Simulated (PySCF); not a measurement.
- NMR shieldings at PBE0/pcSseg-1/GIAO
- geometry: GFN2-xTB
- program: PySCF 2.14
- non-relativistic Hamiltonian, one computed conformer, no solvent model, fast rotation and ring inversion assumed for equivalent nuclei

Referencing at the same level of theory: TMS for ¹H and ¹³C. Shifts are as computed. Against solution values, carbons near 30 ppm lie about +3 ppm off and those near 130 ppm about +5 ppm. Of 1309 compounds with measured shifts, 239 miss one by over three times the rms of a fit or turn the order of signals round; such compounds aren't used in these exercises.

(1) Order these molecules by the shift of their most shielded carbon, lowest δ first.
A. C=Cc1ncnc(F)n1
B. CC(C)(C)[SiH2]CC(F)(F)F
C. N#CC#C[SiH2][C@H]([SiH3])C#N

(2) How many ¹³C and ¹H signals does each give (equivalence by symmetry and fast rotation, but not about amide C–N or C=N bonds)? `N#CC#C[SiH2][C@H]([SiH3])C#N`, `C=Cc1ncnc(F)n1`, `C[SiH2]n1ncc(F)c1C`, `CC(C)(C)[SiH2]CC(F)(F)F`

## Answers

(1) C (-7.4 ppm, sp3 CH bonded to 2 Si, α to a nitrile), B (19.4 ppm, sp3 CH2 bonded to Si), A (142.7 ppm, terminal =CH2 carbon).

(2) N#CC#C[SiH2][C@H]([SiH3])C#N: 5 C, 4 H; C=Cc1ncnc(F)n1: 5 C, 4 H; C[SiH2]n1ncc(F)c1C: 5 C, 4 H; CC(C)(C)[SiH2]CC(F)(F)F: 4 C, 3 H.

Timing: 4 timed runs behind this (PBE0/pcSseg-1 NMR shielding; inputs of 13 to 23 atoms) needed 17 to 78 s of wall time each, on one thread of various Arm Neoverse processors. The hosts were shared with other jobs, which can slow a run.
